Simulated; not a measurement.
Values are calculated unless marked as measured or tabulated.
Hs9+, configuration [Rn] 5f13. Code: a radial shooting solver on a logarithmic mesh with Libxc functionals. Model: scalar-relativistic Kohn-Sham, r2SCAN, spin-polarised, spherical densities, finite nucleus; open shells are filled with parallel spins first (spin-orbit coupling, left out, can overturn this in heavy ions); meta-GGA in the generalised Kohn-Sham scheme; Fermi nuclear charge, rms radius 5.97 fm (estimated from 0.836 A^(1/3) + 0.57 fm).

Local quantities along the radius. ELF = 1/(1 + alpha^2) is the electron localisation function; alpha = (tau - tau_W)/tau_unif compares the Pauli kinetic energy density with that of the uniform gas (summed over spins); r v_xc is r times the local exchange-correlation potential of spin up (hartree bohr, multiplicative part alone); 4 pi r^2 rho is in e/bohr. tau is taken from the large components.

r (bohr)     ELF    alpha    r v_xc  4 pi r^2 rho
0.0006217  1.000  0.01337   -0.1810         32.49
0.0008225  1.000  0.01601   -0.2070         44.32
0.001097   1.000  0.01988   -0.2402         59.87
0.001463   0.999  0.02565   -0.2803         79.06
0.001936   0.999  0.03444   -0.3261         100.7
0.002582   0.998  0.04957   -0.3797         124.6
0.003444   0.994  0.07712   -0.4393         146.7
0.004557   0.983   0.1298   -0.5031         162.2
0.006078   0.943   0.2460   -0.5757         167.0
0.008106   0.795   0.5072   -0.6213         159.3
0.01073    0.505   0.9891   -0.5463         146.0
0.01431    0.336    1.407   -0.6190         142.6
0.01893    0.440    1.127   -0.7265         163.8
0.02525    0.680   0.6860   -0.9448         203.8
0.03367    0.748   0.5804    -1.059         223.6
0.04455    0.558   0.8892    -1.050         199.6
0.05942    0.347    1.373   -0.9658         176.6
0.07925    0.563   0.8802    -1.357         206.2
0.1049     0.691   0.6682    -1.544         216.8
0.1399     0.404    1.216    -1.340         161.9
0.1865     0.456    1.091    -1.577         155.9
0.2468     0.707   0.6435    -1.895         165.6
0.3292     0.452    1.100    -1.508         98.24
0.4391     0.376    1.290    -1.476         65.62
0.5809     0.644   0.7435    -1.842         65.03
0.7748     0.515   0.9697    -1.651         42.66
1.033      0.508   0.9849    -1.516         22.99
1.367      0.550   0.9052    -1.258         9.537
1.824      0.285    1.585   -0.5410         1.842
2.432      0.021    6.816   -0.1969        0.1171
3.218      0.000    76.26  -0.05948      0.001981

On this mesh the ELF has minima near r = 0.014, 0.059, 0.16, 0.38, 0.89 bohr, which separate the shells, and maxima near 0.034 (0.75), 0.10 (0.69), 0.25 (0.71), 0.58 (0.64), 1.2 (0.55).

The run behind this took 0.29 s of wall time on one thread of Arm Neoverse V2. The host was shared with other jobs, which can slow a run.
